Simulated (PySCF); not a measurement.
How PBE and CAM-B3LYP compare on the dipole moment of molecules with a metal or metalloid centre.

Values in D, from PySCF. Where two bases are given, the first is that of PBE. CAM-B3LYP is a level with its own limits.

```json
[
 {"system": "Ga(H)2(Cl) singlet", "basis": "def2-TZVP", "PBE": "1.80", "CAM-B3LYP": "1.99", "PBE − CAM-B3LYP": "-0.20"},
 {"system": "Zn(OH)2 singlet", "basis": "def2-TZVP", "PBE": "1.57", "CAM-B3LYP": "1.73", "PBE − CAM-B3LYP": "-0.16"},
 {"system": "Al(H)2(NEt2) singlet", "basis": "def2-SVP", "PBE": "1.55", "CAM-B3LYP": "1.29", "PBE − CAM-B3LYP": "0.26"},
 {"system": "Sn(H)(F)(Me)2 singlet", "basis": "def2-TZVP", "PBE": "3.06", "CAM-B3LYP": "3.24", "PBE − CAM-B3LYP": "-0.18"},
 {"system": "Sn(Br)2(Vi)2 singlet", "basis": "def2-TZVP", "PBE": "3.27", "CAM-B3LYP": "3.41", "PBE − CAM-B3LYP": "-0.14"},
 {"system": "Ge(Me)(SH) singlet", "basis": "def2-TZVP", "PBE": "0.71", "CAM-B3LYP": "0.96", "PBE − CAM-B3LYP": "-0.25"},
 {"system": "Bi(H)(Me)2 singlet", "basis": "def2-TZVP", "PBE": "0.68", "CAM-B3LYP": "0.71", "PBE − CAM-B3LYP": "-0.03"},
 {"system": "Sn(Cl)3(I) singlet", "basis": "def2-TZVP", "PBE": "1.48", "CAM-B3LYP": "1.57", "PBE − CAM-B3LYP": "-0.08"},
 {"system": "C[Si](O)(O)[O][Al]([OH])[OH] singlet", "basis": "def2-TZVP", "PBE": "1.81", "CAM-B3LYP": "1.90", "PBE − CAM-B3LYP": "-0.09"},
 {"system": "Ga(Me)2(SiH3) singlet", "basis": "def2-TZVP", "PBE": "1.17", "CAM-B3LYP": "1.06", "PBE − CAM-B3LYP": "0.11"},
 {"system": "Sn(H)(OH)3 singlet", "basis": "def2-TZVP", "PBE": "0.62", "CAM-B3LYP": "0.54", "PBE − CAM-B3LYP": "0.08"},
 {"system": "Ge(I)4 singlet", "basis": "def2-TZVP", "PBE": "0.00", "CAM-B3LYP": "0.00", "PBE − CAM-B3LYP": "0.00"},
 {"system": "F[SiH](F)C[SiH2]Cl singlet", "basis": "def2-TZVP", "PBE": "2.19", "CAM-B3LYP": "2.34", "PBE − CAM-B3LYP": "-0.15"},
 {"system": "Sn(H)(Br)(Et)2 singlet", "basis": "def2-SVP", "PBE": "3.15", "CAM-B3LYP": "3.29", "PBE − CAM-B3LYP": "-0.14"},
 {"system": "Zn(H)(tBu) singlet", "basis": "def2-TZVP", "PBE": "0.70", "CAM-B3LYP": "0.78", "PBE − CAM-B3LYP": "-0.08"},
 {"system": "Be(H)2 singlet", "basis": "def2-TZVP", "PBE": "0.00", "CAM-B3LYP": "0.00", "PBE − CAM-B3LYP": "0.00"},
 {"system": "Al(OMe)3 singlet", "basis": "def2-TZVP", "PBE": "0.00", "CAM-B3LYP": "0.00", "PBE − CAM-B3LYP": "0.00"},
 {"system": "C[Si](O)(O)O[Si](O)(O)O singlet", "basis": "def2-SVP", "PBE": "2.24", "CAM-B3LYP": "2.32", "PBE − CAM-B3LYP": "-0.08"},
 {"system": "Si(OH)2(OMe)2 singlet", "basis": "def2-TZVP", "PBE": "0.25", "CAM-B3LYP": "0.24", "PBE − CAM-B3LYP": "0.01"},
 {"system": "Ga2(mu-F)2(Me)4 singlet", "basis": "def2-SVP", "PBE": "0.00", "CAM-B3LYP": "0.01", "PBE − CAM-B3LYP": "0.00"},
 {"system": "Mo(O)(F)4 singlet", "basis": "def2-TZVP", "PBE": "0.90", "CAM-B3LYP": "1.18", "PBE − CAM-B3LYP": "-0.28"},
 {"system": "Sn(Me)2(Cl)2 singlet", "basis": "def2-TZVP", "PBE": "3.79", "CAM-B3LYP": "3.94", "PBE − CAM-B3LYP": "-0.15"},
 {"system": "Te(F)(SiH3) singlet", "basis": "def2-TZVP", "PBE": "2.24", "CAM-B3LYP": "2.61", "PBE − CAM-B3LYP": "-0.37"},
 {"system": "Si(Me)(Vi)(OH)(OMe) singlet", "basis": "def2-SVP", "PBE": "1.38", "CAM-B3LYP": "1.55", "PBE − CAM-B3LYP": "-0.18"}
]
```

The mean difference from CAM-B3LYP is -0.09 D (median -0.09) and the mean absolute one 0.13 D (median 0.12); PBE lies above in 4 and below in 20 of 24 cases. It is closest for Be(H)2 singlet (0.00), Ge(I)4 singlet (0.00), Al(OMe)3 singlet (0.00) and furthest off for Te(F)(SiH3) singlet (-0.37), Mo(O)(F)4 singlet (-0.28), Al(H)2(NEt2) singlet (0.26).
